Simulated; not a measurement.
Values are calculated unless marked as measured or tabulated.
U XXV, configuration [Xe] 4f12 6s2 (not the ground configuration).

Level of theory: scalar-relativistic Kohn-Sham, BLYP, spin-unpolarised, spherical densities, finite nucleus; Fermi nuclear charge, rms radius 5.8571 fm (a radial shooting solver on a logarithmic mesh with Libxc functionals).

Energy parts (eV):
part                       energy
total                  -754009.09
kinetic                 886865.34
electron-nucleus      -1864340.09
Hartree                 235598.11
exchange-correlation    -12132.45

Orbitals (lengths in bohr, moments of r in powers of bohr; <r^-3> diverges for s and p1/2; r(max) is where P^2 peaks):
orbital  occ.  eigenvalue (eV)  <r^-3>    r(max)      <r>       <r^4>
1s          2        -116591.4       -  0.008131  0.01366   1.961e-07
2s          2        -22344.77       -   0.04832  0.05733  0.00002684
2p          6        -18691.50   47500   0.04127  0.05339  0.00002439
3s          2        -6131.739       -    0.1367   0.1478   0.0009425
3p          6        -5116.255   11550    0.1394   0.1519    0.001121
3d         10        -4234.013    1285    0.1139   0.1381   0.0008627
4s          2        -2023.396       -    0.3029   0.3173     0.01831
4p          6        -1686.700    3131    0.3229   0.3402     0.02490
4d         10        -1349.298   321.9    0.3246   0.3501     0.03003
4f         12        -996.0807   73.96    0.2790   0.3396     0.03046
5s          2        -867.3937       -    0.6081   0.6222      0.2530
5p          6        -748.8207   932.6    0.6625   0.6778      0.3598
6s          2        -479.0455       -     1.090    1.070       2.135

The highest occupied level is 6s at -479.05 eV. The electron density at the nucleus is 6.777e+06 e/bohr^3 (large components only).

The calculation behind this took 0.13 s of wall time on one thread (processor not recorded).
